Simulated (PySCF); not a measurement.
## SMILES C=C/C=C/C=C/C=C/F, C$_{8}$H$_{9}$F

Molfile (atoms numbered from 1):
```
C8H9F
     RDKit          3D

 18 17  0  0  0  0  0  0  0  0999 V2000
    2.2378   -4.0167    0.5272 C   0  0  0  0  0  0  0  0  0  0  0  0
    2.0102   -2.7121    0.3011 C   0  0  0  0  0  0  0  0  0  0  0  0
    0.7363   -2.0571    0.4887 C   0  0  0  0  0  0  0  0  0  0  0  0
    0.5159   -0.7407    0.2568 C   0  0  0  0  0  0  0  0  0  0  0  0
   -0.7489   -0.0823    0.4398 C   0  0  0  0  0  0  0  0  0  0  0  0
   -0.9645    1.2342    0.2043 C   0  0  0  0  0  0  0  0  0  0  0  0
   -2.2327    1.8937    0.3852 C   0  0  0  0  0  0  0  0  0  0  0  0
   -2.4184    3.1977    0.1423 C   0  0  0  0  0  0  0  0  0  0  0  0
   -3.5948    3.7857    0.3130 F   0  0  0  0  0  0  0  0  0  0  0  0
    1.4411   -4.6794    0.8791 H   0  0  0  0  0  0  0  0  0  0  0  0
    3.2227   -4.4611    0.3682 H   0  0  0  0  0  0  0  0  0  0  0  0
    2.8347   -2.0804   -0.0514 H   0  0  0  0  0  0  0  0  0  0  0  0
   -0.0963   -2.6783    0.8414 H   0  0  0  0  0  0  0  0  0  0  0  0
    1.3514   -0.1230   -0.0959 H   0  0  0  0  0  0  0  0  0  0  0  0
   -1.5848   -0.6985    0.7926 H   0  0  0  0  0  0  0  0  0  0  0  0
   -0.1258    1.8474   -0.1482 H   0  0  0  0  0  0  0  0  0  0  0  0
   -3.0893    1.3092    0.7363 H   0  0  0  0  0  0  0  0  0  0  0  0
   -1.6432    3.8856   -0.2106 H   0  0  0  0  0  0  0  0  0  0  0  0
  1  2  2  0
  2  3  1  0
  3  4  2  0
  4  5  1  0
  5  6  2  0
  6  7  1  0
  7  8  2  0
  8  9  1  0
  1 10  1  0
  1 11  1  0
  2 12  1  0
  3 13  1  0
  4 14  1  0
  5 15  1  0
  6 16  1  0
  7 17  1  0
  8 18  1  0
M  END
```

Theory: PySCF 2.14.0, quadratic response CAM-B3LYP/aug-cc-pVDZ first hyperpolarisability, Taylor convention, gas phase. Geometry: PBE0-D3(BJ)/def2-SVP.

**Question.** Give the tensor of the static β(0;0,0) in the axes of these coordinates.

**Answer.** In au, Taylor convention; rows are the first index (the induced dipole):
|  | xx | yy | zz | xy | xz | yz |
| --- | --- | --- | --- | --- | --- | --- |
| x | -301.5 | -395.4 | -53.5 | +333.7 | -26.1 | +7.6 |
| y | +333.7 | +510.1 | +67.0 | -395.4 | +7.6 | +21.9 |
| z | -26.1 | +21.9 | -3.7 | +7.6 | -53.5 | +67.0 |

Norm of βᵢ = ⅓ Σⱼ (βᵢⱼⱼ + βⱼᵢⱼ + βⱼⱼᵢ): 1180.2 au, hyper-Rayleigh value 467.4 au.

Run time: the PySCF run behind this (18 atoms in its input) took 72 s of wall time on one thread of Arm Neoverse V1, with a peak memory of 1.2 GiB. The host was shared with other jobs, which can slow a run.
